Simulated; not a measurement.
## Energy profile

The step: C₄H₂O₃ (O=C1C=CC(=O)O1) + C₄H₆Si (C1=C[SiH2]C=C1) → C₈H₈O₃Si (O=C1OC(=O)C2C3C=CC([SiH2]3)C12); bonds formed: C1–C6, C4–C7 (atoms numbered as in the saddle structure below).

| atom | x (Å) | y (Å) | z (Å) |
| --- | --- | --- | --- |
| C1 | -1.4261 | 0.1015 | -0.8167 |
| C2 | -0.6080 | 1.1823 | -1.1057 |
| C3 | 0.7589 | 0.8833 | -1.2780 |
| C4 | 1.1031 | -0.4516 | -1.1352 |
| Si5 | -0.4817 | -1.3933 | -1.4025 |
| C6 | -0.6624 | -0.4812 | 1.2396 |
| C7 | 0.6789 | -0.7749 | 1.0702 |
| C8 | 1.4441 | 0.4100 | 1.4912 |
| O9 | 2.6165 | 0.5774 | 1.6048 |
| O10 | 0.5334 | 1.4124 | 1.7762 |
| C11 | -0.7482 | 0.8899 | 1.7679 |
| O12 | -1.6840 | 1.5188 | 2.1475 |
| H13 | -2.4857 | 0.2382 | -0.6404 |
| H14 | -0.9565 | 2.2095 | -1.0716 |
| H15 | 1.4961 | 1.6730 | -1.3808 |
| H16 | 2.1337 | -0.7721 | -1.2222 |
| H17 | -0.7170 | -1.6351 | -2.8518 |
| H18 | -0.6640 | -2.6588 | -0.6512 |
| H19 | -1.4710 | -1.1787 | 1.3938 |
| H20 | 1.1400 | -1.7504 | 1.0647 |

Electronic energies by CCSD(T) at an estimated basis limit (MP2 extrapolated from triple and quadruple zeta, plus CCSD(T) − MP2 in triple zeta), on PBE0-D4/def2-TZVP structures; C8H8O3Si, singlet; no counterpoise correction. Program: an electronic-structure code. Basis: def2-TZVPP and def2-QZVPP. Cores are frozen in the correlated methods. Extrapolation: Hartree–Fock as exp(−7.88 √X), correlation as X^−2.97.

**Question.** Give the profile in kJ/mol, counted from the separated reactants. (An estimate is asked for; the value comes from the calculation.)

**Answer.** Computed:
| point | kJ/mol |
| --- | --- |
| separated: C4H6Si (linked as [CH]1[CH][CH][SiH2][CH]1; C1, C2, C3, C4, Si5, H13, H14, H15, H16, H17, H18; singlet) + C4H2O3 (linked as [O][C]1[CH][CH][C]([O])[O]1; C6, C7, C8, O9, O10, C11, O12, H19, H20; singlet) | 0.0 |
| start structure | -26.6 |
| saddle | 28.0 |
| end structure | -139.9 |

T1 diagnostic: at most 0.017. The restricted Hartree–Fock reference is unstable towards an unrestricted one at one or more of these structures.

For scale, one of the runs: CCSD(T)/def2-TZVPP, 495 basis functions, launched by `dft run in.yaml --threads 4 --pin off --events-out ev --progress --plain --max-ram 66560MiB --backend cuda --devices 0, --max-vram 37GiB`. Hardware: 4 CPU threads of an AMD EPYC 7R13 and a share of one NVIDIA H100, shared host. Wall time 66 s; peak host memory 2.8 GiB.
